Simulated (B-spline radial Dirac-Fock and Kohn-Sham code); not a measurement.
EELS cross sections of the Hs M5 edge

System: the Hs atom, configuration [Rn] 5f14 6d6 7s2 (predicted ground configuration). The computed values come from a radial B-spline solver: the first Born approximation with generalised oscillator strengths from a Dirac-Hartree-Slater potential (longitudinal and transverse terms; continuum final states only, so no white lines or fine structure). The edge is taken at 5579.5 eV (orbital energy of the model).

Generalised oscillator strength df/dE of the whole subshell in 10⁻³ per eV, against momentum transfer:

| q (1/a₀) | 10 eV above | 15 eV above | 100 eV above | 150 eV above |
| --- | --- | --- | --- | --- |
| 0.0400 | 0.347 | 0.689 | 1.42 | 1.41 |
| 0.0527 | 0.347 | 0.689 | 1.42 | 1.41 |
| 0.0695 | 0.347 | 0.689 | 1.42 | 1.41 |
| 0.0916 | 0.347 | 0.689 | 1.42 | 1.41 |
| 0.121 | 0.347 | 0.689 | 1.42 | 1.41 |
| 0.159 | 0.347 | 0.689 | 1.42 | 1.41 |
| 0.210 | 0.347 | 0.689 | 1.42 | 1.41 |
| 0.277 | 0.347 | 0.689 | 1.42 | 1.41 |
| 0.365 | 0.347 | 0.689 | 1.42 | 1.41 |
| 0.481 | 0.347 | 0.689 | 1.42 | 1.41 |
| 0.634 | 0.347 | 0.688 | 1.42 | 1.41 |
| 0.836 | 0.347 | 0.688 | 1.42 | 1.41 |
| 1.10 | 0.347 | 0.687 | 1.42 | 1.41 |
| 1.45 | 0.347 | 0.686 | 1.42 | 1.41 |
| 1.91 | 0.347 | 0.683 | 1.41 | 1.40 |
| 2.52 | 0.346 | 0.679 | 1.41 | 1.40 |
| 3.33 | 0.345 | 0.672 | 1.39 | 1.39 |
| 4.39 | 0.343 | 0.658 | 1.36 | 1.36 |
| 5.78 | 0.339 | 0.635 | 1.31 | 1.32 |
| 7.62 | 0.329 | 0.594 | 1.21 | 1.22 |
| 10.0 | 0.309 | 0.523 | 1.03 | 1.05 |
| 13.2 | 0.266 | 0.411 | 0.756 | 0.776 |
| 17.5 | 0.192 | 0.265 | 0.438 | 0.450 |
| 23.0 | 0.0999 | 0.126 | 0.186 | 0.192 |
| 30.3 | 0.0340 | 0.0421 | 0.0618 | 0.0635 |
| 40.0 | 0.0114 | 0.0143 | 0.0212 | 0.0218 |

As q goes to zero the values tend to the optical oscillator strength. At 150 eV above the edge the largest value on this grid is at q = 0.0400 per a₀; a free electron at rest would take up the loss of 5730 eV at q = 20.5 per a₀, where the Bethe ridge forms once the loss is well above the edge energy.
